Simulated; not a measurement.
Breaking the O3–H4 bond in CdFHO (SMILES [OH][Cd][F]) (multiplicity 1 held, fragments rigid). Energies count from the point at 0.964 Å.
Geometry at that point (charge 0, multiplicity 1):
```tsv
atom	x (Å)	y (Å)	z (Å)
Cd	0.0086	0.0063	-0.0013
F	1.2551	0.9206	-1.1752
O	-1.3176	-0.9670	1.0769
H	-1.1661	-0.8520	2.0216
```

R- and RO- levels are restricted; in cc, def2 and unpolarised 6-31G sets they are followed outwards from rest. Active spaces are followed from a long bond inwards. Curves can end on different states.

Frozen-core correlation.

Run with Gaussian orbitals. Values without a source in brackets are computed. In def2 rows elements past Kr take small-core potentials, without spin–orbit coupling.

R-PBE/def2-TZVPP gives 148.82 kcal/mol for the energy at R = 3.084 Å.

Task: How do the other levels lie against it? Give each less PBE: R-r2SCAN/def2-TZVPP, R-wB97X-V/def2-TZVPP, R-MP2/def2-TZVPP, R-CCSD(T)/def2-TZVPP, SC-NEVPT2 on CASSCF(4,3)/def2-TZVPP, FIC-MRCISD+Q on CASSCF(4,3)/def2-TZVPP.

Result: R-r2SCAN/def2-TZVPP 11.46; R-wB97X-V/def2-TZVPP 38.18; R-MP2/def2-TZVPP 2.53; R-CCSD(T)/def2-TZVPP -40.86; SC-NEVPT2 on CASSCF(4,3)/def2-TZVPP -24.73; FIC-MRCISD+Q on CASSCF(4,3)/def2-TZVPP -30.22 kcal/mol. 3 of 6 lie above PBE; the widest gap is to R-CCSD(T)/def2-TZVPP. This far along a bond-breaking curve restricted coupled cluster ends too high or turns over, so the R-CCSD(T) value, here below both multireference levels, shows a failure of the method and not the bond's true energy.

Doubts at one or more of the structures used: a restricted determinant that unrestricted orbitals would lower (R-PBE/def2-TZVPP, R-r2SCAN/def2-TZVPP, R-wB97X-V/def2-TZVPP, R-MP2/def2-TZVPP, R-CCSD(T)/def2-TZVPP); other coupled-cluster roots lie near (R-CCSD(T)/def2-TZVPP); active orbitals that take no part (SC-NEVPT2 on CASSCF(4,3)/def2-TZVPP, FIC-MRCISD+Q on CASSCF(4,3)/def2-TZVPP).
